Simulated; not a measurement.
## Worked example: C2H4Cl2Si + CHBrF → C2H4ClSi + CHBrClF

Gas-phase species: C2H4Cl2Si `C=C[SiH](Cl)Cl`, singlet; CHBrF `F[CH]Br`, doublet; C2H4ClSi `C=C[SiH]Cl`, doublet; CHBrClF (bromochlorofluoromethane) `FC(Cl)Br`, singlet. A radical takes Cl: the energy is the difference in strength between the Si–Cl bond broken and the C–Cl bond made.

Shapes, held fixed at every level: PBE0-D4/def2-TZVP. Flexible molecules stand in one conformer, not always the lowest. Programs: an electronic-structure code. The zero-point and thermal change to 298 K, harmonic and unscaled (PBE0-D4/def2-TZVP), is +1.4 kJ/mol.

At CCSD(T)/def2-TZVPP; 1 Eh = 2625.50 kJ/mol:

| species | energy (Eh) |
| --- | --- |
| C2H4Cl2Si | -1287.070148 |
| CHBrF | -2711.003960 |
| C2H4ClSi | -827.229722 |
| CHBrClF | -3170.795606 |

Task: Work out ΔH(298 K) of the reaction at this level.

Result: 
1. Products less reactants: (-827.229722) + (-3170.795606) − [(-1287.070148) + (-2711.003960)] = 0.048780 Eh = +128.1 kJ/mol.
2. With the thermal change: +128.1 + (+1.4) = +129.5 kJ/mol.

Other levels give +125.4 (CCSD(T)/def2-SVP) to +135.2 kJ/mol (r2SCAN0-D4/def2-TZVPP). No measured value is set beside it here. Spin contamination: C2H4ClSi (⟨S²⟩ up to 0.87). Open shells run unrestricted. Relativity is left out for Br. Outer-core shells of Br are correlated, in sets that cover them unevenly.

Time and hardware: 28 timed runs behind this (inputs of 4 to 9 atoms) needed 1.2 to 95 s of wall time each (median 5.5 s), on 2 to 4 threads of AMD EPYC 9R45 or Intel Xeon Platinum 8175M (where recorded). Some hosts were shared with other jobs. The program was a development build.
